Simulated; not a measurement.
`FCBCl` + `[CH3][Mo](=[NH])(=[NH])[F]` → `FBCF` + `[CH3][Mo](=[NH])(=[NH])[Cl]`  (redistribution)

Calculated with an electronic-structure code (gas phase, PBE0-D4/def2-TZVP geometries, no zero-point term in ΔE). CCSD(T)/CBS is the MP2 limit (def2-TZVPP, def2-QZVPP) plus CCSD(T) − MP2 in def2-TZVPP, frozen cores. Functionals use def2-TZVPP. B3LYP here is the variant with VWN-RPA as its local correlation; programs differ in this. HSE06 is defined as in plane-wave codes. Elements past krypton have def2 core potentials. For Mo outer-core shells are correlated without core-valence functions, which leaves a few kJ/mol of doubt a bond. One conformer a species, not always the lowest.

`FCBCl`:

```xyz
7

F     0.283   -1.621   -0.571
C    -0.438   -0.524   -0.147
B     0.398    0.736    0.222
Cl    2.126    0.758    0.108
H    -1.161   -0.254   -0.932
H    -1.045   -0.817    0.723
H    -0.162    1.721    0.597
```

`[CH3][Mo](=[NH])(=[NH])[F]`:

Cartesian coordinates in Å:
```
C -0.250 -1.393 -0.506
Mo -0.357 0.531 0.336
N 0.880 0.509 1.531
N 0.089 1.559 -0.969
F -2.049 0.910 1.031
H -0.487 -2.119 0.278
H 0.735 -1.618 -0.913
H -0.990 -1.451 -1.310
H 1.746 0.830 1.942
H 0.683 2.242 -1.419
```

`FBCF`:

Z-matrix (Å, degrees):
```
C
B 1 1.564
F 1 1.381 2 114.5
H 1 1.100 2 109.5 3 122.4
H 1 1.100 2 109.5 3 -122.4
F 2 1.316 1 120.9 3 -0.0
H 2 1.200 1 120.7 3 -180.0
```

`[CH3][Mo](=[NH])(=[NH])[Cl]`:

```xyz
10

C     1.219   -0.811    0.418
Mo   -0.209    0.475   -0.431
N    -1.446   -0.591   -0.966
N    -0.758    1.408    0.903
Cl    0.631    1.763   -2.119
H     0.816   -1.426    1.223
H     1.593   -1.460   -0.379
H     2.030   -0.190    0.811
H    -2.400   -0.927   -0.984
H    -1.476    1.757    1.524
```

(1) Is it downhill or uphill in electronic energy at CCSD(T)/CBS, and by how much? (An estimate is asked.)

(2) What do these levels give: LDA (SPW92), PBE-D4, revPBE-D4, r2SCAN-D4, BHLYP-D4, PBE-QIDH, PBE, revPBE, B3LYP, HSE06, CCSD(T)/def2-SVP, MP2/def2-TZVPP? (Estimate.)

(3) What do rigid-rotor, harmonic-oscillator terms from PBE0-D4/def2-TZVP frequencies (298.15 K, 1 bar) make of the CCSD(T)/CBS value? (An estimate is asked.)

Largest T1 diagnostic among the species: 0.022, so the coupled-cluster value is less sure than usual.

Results:

(1) Computed: Downhill: ΔE = -15.7 kcal/mol.

(2) The calculation gave: LDA (SPW92) -12.3, PBE-D4 -11.9, revPBE-D4 -11.6, r2SCAN-D4 -12.8, BHLYP-D4 -15.8, PBE-QIDH -16.1, PBE -11.5, revPBE -11.4, B3LYP -13.6, HSE06 -13.3, CCSD(T)/def2-SVP -15.8, MP2/def2-TZVPP -19.5 kcal/mol.

(3) The calculation gave: ΔZPE = +0.4 kcal/mol, ΔH = -15.2 kcal/mol, ΔS = 2 J/(mol·K), ΔG = -15.3 kcal/mol.

From r2SCAN to r2SCAN0 (25 % exact exchange), in def2-TZVPP and without D4, ΔE moves by −1.4 kcal/mol. Leaving LDA and LC-ωPBE aside and taking each functional with its dispersion term where it has one, the values spread over 4.5 kcal/mol, from PBE-QIDH to revPBE-D4. LDA lies −0.8 kcal/mol from PBE without D4.

Wall times of runs on species here (7 to 10 atoms): revPBE-D4/def2-TZVPP single point (4 runs), 1.4 to 2.5 s each; LC-wPBE/def2-TZVPP single point (4 runs), 1.8 to 3.1 s each; BHLYP-D4/def2-TZVPP single point (4 runs), 1.9 to 3.5 s each; CCSD(T)/def2-SVP single point (4 runs), 1.7 to 15 s each; PBE0-D4/def2-TZVP relaxation (4 runs), 16 to 24 s each; PBE0-D4/def2-TZVP vibrational analysis (4 runs), 57 s to 2.3 min each. They ran on 2 to 4 threads of Arm Neoverse V1 or Intel Xeon 6975P-C. The hosts were shared with other jobs. The program was a development build.
